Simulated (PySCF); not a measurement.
Species: C₅H₁₀N₂OSi.
Numbering: `[CH3:1][CH2:2][O:3][SiH2:4][n:5]1[cH:6][cH:7][n:8][cH:9]1`

Structure used (PBE0-D3(BJ)/def2-SVP), in Å, numbered top down from 1:
```
atom  x, y, z in Å
C1     3.068    0.601   -0.450
C2     1.724    0.026   -0.824
O3     1.307   -0.880    0.180
Si4   -0.167   -1.616    0.232
N5    -1.463   -0.405    0.199
C6    -1.762    0.533    1.172
C7    -2.784    1.294    0.667
N8    -3.128    0.861   -0.586
C9    -2.332   -0.142   -0.835
H10    3.412    1.310   -1.217
H11    3.817   -0.199   -0.350
H12    3.003    1.131    0.512
H13    1.787   -0.496   -1.798
H14    0.978    0.834   -0.938
H15   -0.436   -2.465   -0.962
H16   -0.216   -2.354    1.514
H17   -1.226    0.573    2.118
H18   -3.293    2.132    1.143
H19   -2.327   -0.737   -1.750
```

NICS is the negative of the GIAO shielding at a point without a nucleus: at the ring centre (0) and 1 Å above and below it (1); zz is the component along the ring normal. Level: GIAO CAM-B3LYP/pcSseg-1 (PySCF, non-relativistic, gas phase) on the PBE0-D3(BJ)/def2-SVP geometry, one conformer.

Ring bond lengths (Å): N5–C6 1.384, C6–C7 1.371, C7–N8 1.370, N8–C9 1.304, C9–N5 1.376.

Q: What do the NICS probes read (ppm)?

A: 
```csv
ring,type,NICS(0),"NICS(1), two faces","NICS(1)zz, two faces",rms pucker (Å),"centre to ring atoms, mean (Å)"
N5–C6–C7–N8–C9,5-membered ring with 2 N; formal bonds all aromatic,-12.0,-10.9 / -11.2,-30.2 / -31.0,0.00,1.16
```

Q: What can be read from them?

A: 
- N5–C6–C7–N8–C9: mean NICS(1)zz -30.6 ppm, shielded. For a flat ring without four-coordinate atoms the NICS criterion counts such a value as aromatic.

Q: What does the geometric index give? HOMA = 1 − mean of α(R − Ropt)² over the ring bonds, with Krygowski's 1993 parameters (CC: Ropt 1.388 Å, α 257.7 Å⁻²; CN: Ropt 1.334 Å, α 93.52 Å⁻²).

A: 
- N5–C6–C7–N8–C9: HOMA 0.86; the largest term is that of N5–C6, α(R − Ropt)² = 0.23. The geometric and the magnetic index point the same way.

Q: List the ring angles.

A: 
- N5–C6–C7–N8–C9: N5 105.2°, C6 106.2°, C7 110.4°, N8 105.3°, C9 112.9°; sum 540.0° against 540° for a flat convex ring.

Q: How shielded are the nuclei of the rings and their hydrogens (means over atoms taken as equivalent)?

A: 
```
atoms                          environment  σ isotropic (ppm)
   N5                pyrrole-type nitrogen               63.6
   C6  aromatic CH next to a ring nitrogen               54.9
   C7  aromatic CH next to a ring nitrogen               40.1
   N8               pyridine-type nitrogen              -52.7
   C9  aromatic CH next to a ring nitrogen               34.4
  H17                    aromatic hydrogen              24.26
  H18                    aromatic hydrogen              23.97
  H19                    aromatic hydrogen              24.01
```

Q: How do the values depend on the level or the medium?

A: 
```tsv
level	NICS(0), N5–C6–C7–N8–C9	mean NICS(1)zz, N5–C6–C7–N8–C9
CAM-B3LYP/pcSseg-1, gas	-12.0	-30.6
PBE0/pcSseg-1, gas	-12.6	-31.0
```

The geometry is the same throughout.

On an AMD EPYC with one thread (shared host), this took 1.7 min of wall time and 1.1 GiB of memory at its peak. This is the whole shielding run at CAM-B3LYP/pcSseg-1, SCF included.
